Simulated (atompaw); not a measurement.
# iron PAW (atompaw): all-electron and pseudo phase curves

- Element: Fe (Z = 26)
- Generator: atompaw 4.2.0.5
- Type: PAW
- Functional: PBE
- Relativity: scalar-relativistic
- Frozen core: [Ar]
- Valence charge: 8
- Reference configuration: 3d6 4s1 4p1
- Partial waves: 4s (bound): rc 2.90 bohr; 4s channel at 4.6 Ry: rc 2.40 bohr; 4p (bound): rc 2.85 bohr; 4p channel at 0.4 Ry: rc 2.85 bohr; 3d (bound): rc 1.75 bohr; 3d channel at 2.7 Ry: rc 1.75 bohr; 4f channel at 0.15 Ry: rc 2.90 bohr
- Local potential: bessel scheme, radius 2.75 bohr
- Core correction: smooth core density matched at 1.85 bohr
- Augmentation charge: sinc compensation charge, radius 2.75 bohr; PAW radius 2.90 bohr; waves and projectors: custom rrkj vanderbiltortho

The phase is arctan(r·u′/u) with u = r·R(r), unwrapped; energies in Ry, scanned from -3 to 5 Ry. A pole is an energy at which the radial function vanishes at the test radius. The pseudo phase is shifted by a multiple of π to meet the all-electron one at the reference energy, and phase errors are pseudo minus all-electron; the curves can meet again beyond the range given. Levels narrower than the energy grid can be missing from the lists of poles.

```
channel  radius (bohr)  reference energy (Ry)  poles, all-electron  poles, pseudo  unbroken range about the reference energy with phases within 0.05 rad  phase error 1 Ry above the reference energy (rad)
      s           2.92                  -0.47                 0.65           0.61                                                              below 2.5                                             -0.007
      p           2.92                  -0.16                 1.50           1.49                                                              below 3.3                                             -0.000
      d           2.92                  -0.68          -0.61, 3.02    -0.61, 3.03                                                              below 0.6                                             +0.025
      f           2.92                   0.15                 3.70           4.02                                                              below 1.7                                             +0.004
```

Phases in the p channel:

| E (Ry) | all-electron | pseudo |
| --- | --- | --- |
| -3.00 | 1.356 | 1.356 |
| -2.52 | 1.332 | 1.332 |
| -2.04 | 1.299 | 1.298 |
| -1.56 | 1.247 | 1.246 |
| -1.08 | 1.153 | 1.153 |
| -0.60 | 0.933 | 0.933 |
| -0.12 | 0.111 | 0.111 |
| 0.36 | -1.076 | -1.076 |
| 0.84 | -1.408 | -1.408 |
| 1.32 | -1.539 | -1.539 |
| 1.80 | -1.618 | -1.619 |
| 2.28 | -1.685 | -1.689 |
| 2.76 | -1.762 | -1.773 |
| 3.24 | -1.879 | -1.923 |
| 3.72 | -2.149 | -2.412 |
| 4.20 | -3.124 | -3.944 |
| 4.68 | -4.152 | -4.435 |

The atompaw run behind this needed 8.6 s on one thread (processor not recorded).
